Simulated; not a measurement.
Series: cubic cages (RSiO1.5)8. Isolated molecules, 0 K electronic values unless said otherwise. Each species was relaxed from one start; no search for lower structures was made at this level. Multiplicities of some members were assumed.

Level of theory: PBE-D3(BJ)/def2-SVP.

```
species                            HOMO–LUMO gap (eV)  HOMO (eV)  vertical ionisation energy (Delta-SCF) (eV)  dipole moment (D)
---------------------------------  ------------------  ---------  -------------------------------------------  -----------------
R = H ((HSiO1.5)8 cube)                          6.83      -7.20                                         9.25               0.00
R = Cl ((ClSiO1.5)8 cube)                        6.26      -8.01                                         9.60               0.00
R = OH ((OHSiO1.5)8 cube)                        6.26      -7.17                                         8.97                  –
R = CH2=CH ((CH2=CHSiO1.5)8 cube)                5.05      -6.57                                         8.00               0.66
R = CF3 ((CF3SiO1.5)8 cube)                      6.67      -8.54                                        10.05               0.00
R = SiH3 ((SiH3SiO1.5)8 cube)                    6.16      -7.09                                         8.52               0.00
```
